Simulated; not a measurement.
Fractional charge and spin in the 6p shell of nobelium: the spin-up occupation runs from 2 to 3 and the spin-down occupation from 2 to 3; the fullest corner is No+, [Hg] 5f14 7s(up 0.5, down 0.5) 6p(up 3, down 3). Calculated with a radial shooting solver on a logarithmic mesh with Libxc functionals: scalar-relativistic Kohn-Sham, r2SCAN, spin-polarised, spherical densities, finite nucleus; meta-GGA in the generalised Kohn-Sham scheme; Fermi nuclear charge, rms radius of each element as measured or else 0.836 A^(1/3) + 0.57 fm. Energy (eV) minus the two flat planes that join the four corners (they meet along the diagonal where the two added fractions sum to one electron); zero is where a piecewise linear energy would lie.

down \ up,2,2.5,3
2,0.000,-1.528,0.000
2.5,-1.528,0.310,-1.422
3,0.000,-1.422,0.000

Corners above the fullest one (they belong to No2+ and the next ion): (up 3, down 2) 39.124 eV, (up 2, down 3) 39.124 eV, (up 2, down 2) 91.305 eV. With half an added electron in each spin the energy lies 0.310 eV from the planes, and with half an added electron in spin up alone -1.528 eV. The planes are only a guide here: the flat-plane condition holds for ground states with one frontier orbital, while this shell lies below other occupied shells, so the corners above the fullest one are inner-hole states and not the ground states of those ions.

Timing: 6 timed runs behind this needed 0.25 to 0.27 s of wall time each (median 0.26 s), on one thread (processor not recorded).
